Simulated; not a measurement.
Results of a calculation; reference values are marked as such.
All-electron atom: At3+ in [Hg] 6p2 (the NIST ground configuration). Code: a radial shooting solver on a logarithmic mesh with Libxc functionals. Model: Dirac Kohn-Sham, BP86, spin-unpolarised, spherical densities, point nucleus; open shells fill j = l - 1/2 first.

Normalised radial functions P(r) = r R(r) (large component), r in bohr:

r	5s1/2
0.001689	0.1538
0.001966	0.1682
0.002271	0.1822
0.002644	0.1970
0.003078	0.2114
0.003555	0.2241
0.004138	0.2358
0.004817	0.2447
0.005564	0.2496
0.006477	0.2495
0.00754	0.2424
0.008778	0.2266
0.01014	0.2019
0.0118	0.1640
0.01374	0.1129
0.01587	0.0520
0.01847	-0.0242
0.0215	-0.1095
0.02483	-0.1936
0.02891	-0.2773
0.03366	-0.3441
0.03918	-0.3799
0.04525	-0.3720
0.05268	-0.3083
0.06133	-0.1834
0.07083	-0.0156
0.08245	0.1908
0.09599	0.3867
0.1109	0.5140
0.1291	0.5358
0.1502	0.4077
0.1749	0.1347
0.202	-0.2058
0.2352	-0.5514
0.2738	-0.7608
0.3162	-0.7423
0.3681	-0.4640
0.4285	0.0218
0.4948	0.5530
0.5761	1.0366
0.6707	1.3180
0.7807	1.3487
0.9017	1.1798
1.05	0.8844
1.222	0.5729
1.411	0.3312
1.643	0.1595
1.913	0.0648
2.209	0.0232
2.572	0.0064
2.994	0.0014
3.485	0.0002
4.025	0.0000
4.686	0.0000
5.455	0.0000
6.3	0.0000
7.334	0.0000

5s1/2: eigenvalue -215.11 eV, 4 radial nodes at r = 0.0176, 0.0717, 0.186, 0.426 bohr, <r> = 0.789 bohr, 90 % of the charge inside 1.12 bohr.

The calculation behind this took 0.2 s of wall time on one thread (processor not recorded).
